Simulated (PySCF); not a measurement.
These compounds are isomers of formula C7H13FOSi.

A. SMILES C=CC(=O)[Si@@H](F)C(C)(C)C
B. SMILES CC(C)(C)/C([SiH3])=C\C(=O)F
C. `InChI=1S/C7H13FOSi/c8-4-3-7(10-9)5-6-1-2-6/h5-6,9H,1-4,10H2/b7-5-`
D. SMILES C=C[C@@]1([C@@H](F)OC)CC[SiH2]1
E. `C([C@]1([SiH3])[C@H](C(C)C)C1)(=O)F`

Spectrum 1. $^{1}$H NMR (500 MHz, computed): δ 5.69 (d, 1H), 5.12 (s, 2H), 4.74 (m, 2H), 2.43 (m, 2H), 2.01 (m, 1H), 1.61 (br s, 1H), 0.90 (m, 2H), 0.37 (m, 2H). $^{13}$C{$^{1}$H} NMR (computed): δ 160.8 (CH), 142.3 (C), 93.0 (CH2), 45.2 (CH2), 18.9 (CH), 10.0 (CH2).

Spectrum 2. $^{1}$H NMR (500 MHz, computed): δ 6.58 (m, 1H), 4.36 (s, 3H), 1.46 (s, 9H). $^{13}$C{$^{1}$H} NMR (computed): δ 200.2 (C), 162.4 (C), 131.4 (CH), 40.2 (C), 28.9 (CH3).

Spectrum 3. $^{1}$H NMR (500 MHz, computed): δ 6.99 (m, 1H), 6.86 (m, 1H), 6.52 (m, 1H), 5.28 (m, 1H), 1.15 (s, 9H). $^{13}$C{$^{1}$H} NMR (computed): δ 235.9 (C), 150.6 (CH), 144.6 (CH2), 26.4 (CH3), 24.6 (C).

Spectrum 4. $^{1}$H NMR (500 MHz, computed): δ 4.02 (s, 3H), 1.59 (m, 1H), 1.58 (m, 1H), 1.16 (m, 1H), 1.14 (d, 3H), 1.12 (m, 1H), 1.06 (d, 3H). $^{13}$C{$^{1}$H} NMR (computed): δ 176.6 (C), 41.0 (CH), 33.3 (CH), 24.5 (CH3), 24.4 (CH3), 23.3 (CH2), 13.6 (C).

Spectrum 5. $^{1}$H NMR (500 MHz, computed): δ 6.49 (m, 1H), 5.53 (m, 1H), 5.51 (m, 1H), 5.39 (m, 1H), 4.82 (m, 1H), 4.49 (m, 1H), 3.77 (s, 3H), 3.10 (m, 1H), 2.20 (m, 1H), 1.51 (m, 1H), 1.30 (m, 1H). $^{13}$C{$^{1}$H} NMR (computed): δ 152.2 (CH), 122.5 (CH), 119.6 (CH2), 58.3 (CH3), 48.5 (C), 29.9 (CH2), 4.4 (CH2).

Level of theory: shieldings: GIAO PBE0/pcSseg-1, geometry from GFN2-xTB, in PySCF 2.14.0 with density-fitted response routines (non-relativistic Hamiltonian, equivalent nuclei averaged, one conformer, isolated molecule).

Scale: $^{1}$H (σref 31.72), $^{13}$C (σref 186.93) against TMS (reference shieldings calculated alike). Splittings of carbon signals by F and P are missing where no couplings were computed. Where no couplings were computed, multiplicities follow the n + 1 count of equivalent neighbours, and m marks all less simple cases (inequivalent or close neighbours, rings, F or P nearby). Shifts are as computed. Against solution values, carbons near 30 ppm lie about +3 ppm off and those near 130 ppm about +5 ppm. Of 1211 compounds with measured shifts, 218 miss one by over three times the rms of a fit or turn the order of signals round; such compounds aren't used in these exercises. OH and NH positions are gas-phase values without hydrogen bonding to other molecules.

Problem. Match each spectrum to its structure.

Solution. 1–C, 2–B, 3–A, 4–E, 5–D.

- Spectrum 1 (C): 6 $^{13}$C signals; δC 160.8 is an alkene CH; δC 142.3 is a fully substituted alkene carbon.
- Spectrum 2 (B): 5 $^{13}$C signals; δC 200.2 is a β carbon of a C=C–C=O unit; δC 131.4 is an α carbon of a C=C–C=O unit.
- Spectrum 3 (A): 5 $^{13}$C signals; δC 150.6 is an α carbon of a C=C–C=O unit; δC 144.6 is a β carbon of a C=C–C=O unit.
- Spectrum 4 (E): 7 $^{13}$C signals; δC 41.0 is a three-membered-ring carbon; δC 33.3 is an sp3 CH.
- Spectrum 5 (D): 7 $^{13}$C signals; δC 152.2 is an alkene CH; δC 122.5 is an sp3 CH bonded to F and O.

Run times: 5 timed runs behind this (PBE0/pcSseg-1 NMR shielding; inputs of 23 atoms) took 49 to 88 s of wall time each (median 61 s), on one thread of Arm Neoverse V1 or Arm Neoverse V2. The hosts were shared with other jobs, which can slow a run.
